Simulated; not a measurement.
Problem. Coulomb parameter of the 5d shell of the lutetium ion Lu+ in the model configuration [Xe] 4f14 5d0.5 6s1.5, as a second difference U = [E(n + 0.25) + E(n - 0.25) - 2 E(n)] / (0.25)^2 with all orbitals relaxed. "Bare": the charge of the atom changes with n. "Screened": the 6s shell takes up the change at fixed total charge, which measures U(5d,5d) + U(6s,6s) - 2 U(5d,6s). Method: Dirac Kohn-Sham, PBE, spin-unpolarised, spherical densities, point nucleus; open shells are shared between the two j in proportion to 2j + 1; computed with a radial shooting solver on a logarithmic mesh with Libxc functionals. Estimate both.

Solution. U(bare) = 8.246 eV, U(screened by 6s) = 0.472 eV.

Time and hardware: 5 timed runs behind this took 0.3 to 0.32 s of wall time each (median 0.31 s), on one thread (processor not recorded).
